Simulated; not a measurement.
Final energies of PtH2 in kcal/mol relative to the state "singlet", each level at its own relaxed geometry (unnamed code in def2-TZVP with def2 ECPs; no orbitals frozen; open shells unrestricted; singlets unrestricted at r2SCANh, unrestricted at CAM-B3LYP, restricted at MP2, restricted at CCSD(T)). Multiplicity 5 is not shown (unconverged, doubtful, dissociated or too high). A few starts can't show that the lowest structure is among them.

The multiplicity alone is fixed; the levels may sit in different spatial states of the open shells.

CCSD(T) started from a stationary point reached with r2SCANh/def2-TZVP with def2 ECPs; MP2 started from a stationary point reached with r2SCANh/def2-TZVP with def2 ECPs, and so inherits that basin.

The structure taken as zero, at CCSD(T)/def2-TZVP with def2 ECPs:

```xyz
3

Pt    -0.0038     0.0161    -0.7374
H      1.0285     0.0199     0.3640
H     -1.0246    -0.0361     0.3734
```
Charge 0, spin multiplicity 1.

| state | ends at CCSD(T) as | r2SCANh | CAM-B3LYP | MP2 | CCSD(T) |
|---|---|---|---|---|---|
| singlet | bonds of the start, bent, 86° (C2v) | 0.0 | 0.0 | 0.0 | 0.0 |
| triplet | bonds of the start, bent, 131° (C2v) | 38.9 | 37.2 | 50.1 | 42.0 |

Frozen orbitals beyond the core potentials: 0. Spin–orbit coupling is left out, which matters for heavy atoms.
